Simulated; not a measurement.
Neutral silver, configuration [Ar] 3d10 4s2 4p5 4d10 5s1 5p1 (not the ground configuration). Method: Dirac Kohn-Sham, AM05, spin-unpolarised, spherical densities, finite nucleus; open shells are shared between the two j in proportion to 2j + 1; Fermi nuclear charge, rms radius 4.5454 fm; computed with a radial shooting solver on a logarithmic mesh with Libxc functionals.

X-ray form factor f0, the Fourier transform of the density (f0(0) = 47):

sin(theta)/lambda (1/angstrom),f0 (electrons)
0.05,45.957
0.1,43.565
0.15,40.721
0.2,37.791
0.25,34.938
0.3,32.269
0.4,27.705
0.5,24.231
0.6,21.654
0.8,18.068
1,15.289
1.25,12.211
1.5,9.688
2,6.666

The run behind this took 0.16 s of wall time on one thread (processor not recorded).
